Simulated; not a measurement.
**Relative stability**

The two ends of one reaction step of CH₁₀OSi₂, singlet (PBE0-D4/def2-TZVP).

A:

Si1  (-1.300, 1.444, 0.539)
C2  (-0.013, -2.629, 0.588)
H3  (-2.225, 1.992, -0.488)
H4  (-1.903, 0.244, 1.167)
H5  (-1.058, 2.482, 1.575)
H6  (0.323, -1.626, 0.328)
O7  (0.113, 1.004, -0.154)
Si8  (1.332, 1.408, -1.166)
H9  (-0.945, -2.847, 0.066)
H10  (-0.179, -2.689, 1.664)
H11  (0.744, -3.357, 0.297)
H12  (2.135, 0.190, -1.429)
H13  (0.784, 1.934, -2.444)
H14  (2.191, 2.448, -0.542)
(Å)

B:

Si1  (-1.726, -0.264, 0.265)
C2  (-0.750, -1.467, 1.308)
H3  (-1.732, -0.668, -1.168)
H4  (-3.145, -0.207, 0.718)
H5  (-1.170, 1.113, 0.360)
H6  (1.037, -0.356, -1.958)
O7  (1.316, -0.116, -1.074)
Si8  (1.835, 1.431, -0.823)
H9  (-1.180, -2.470, 1.248)
H10  (-0.752, -1.161, 2.356)
H11  (0.282, -1.509, 0.957)
H12  (3.155, 1.669, -1.470)
H13  (0.868, 2.425, -1.362)
H14  (1.962, 1.581, 0.644)
(Å)

Basis: def2-TZVPP; cores frozen in the correlated methods. B3LYP uses VWN-RPA correlation.

Q: Which structure is lower at CCSD(T), and by how much? (To be estimated.)

A: Computed: A, by 24.98 kcal/mol (electronic energy, against the other). By their contacts, A is a complex of Si₂H₆O ([SiH3][O][SiH3]) + CH₄ and B is a complex of CH₆Si ([CH3][SiH3]) + SiH₄O ([OH][SiH3]).

All methods give the same order:

| method | E(B) − E(A) (kcal/mol) |
| --- | --- |
| SPW92 | 19.98 |
| PBE-D4 | 21.39 |
| BLYP-D4 | 24.72 |
| r2SCAN-D4 | 24.23 |
| B97M-V | 24.76 |
| PBE0-D4 | 22.66 |
| B3LYP-D4 | 25.57 |
| r2SCAN0-D4 | 24.66 |
| BHLYP-D4 | 27.36 |
| CAM-B3LYP-D4 | 26.09 |
| wB97X-V | 24.39 |
| wB97M-V | 24.01 |
| B2PLYP | 26.34 |
| PBE-QIDH | 24.51 |
| RPA on PBE | 25.20 |
| HF | 30.82 |
| MP2 | 25.51 |
| CCSD | 25.74 |
| CCSD(T) | 24.98 |

T1 diagnostic: at most 0.011.

Labels in which every atom is bracketed show which atoms are joined, not bond orders.

For scale, one of the runs: CCSD(T)/def2-TZVPP, 286 basis functions, launched by `dft run in.yaml --threads 8 --pin off --events-out ev --progress --plain --max-ram 19148MiB`. Time: 110 s of wall clock on 8 CPU threads of an Arm Neoverse V1; the host was shared. Peak host memory: 8.2 GiB.
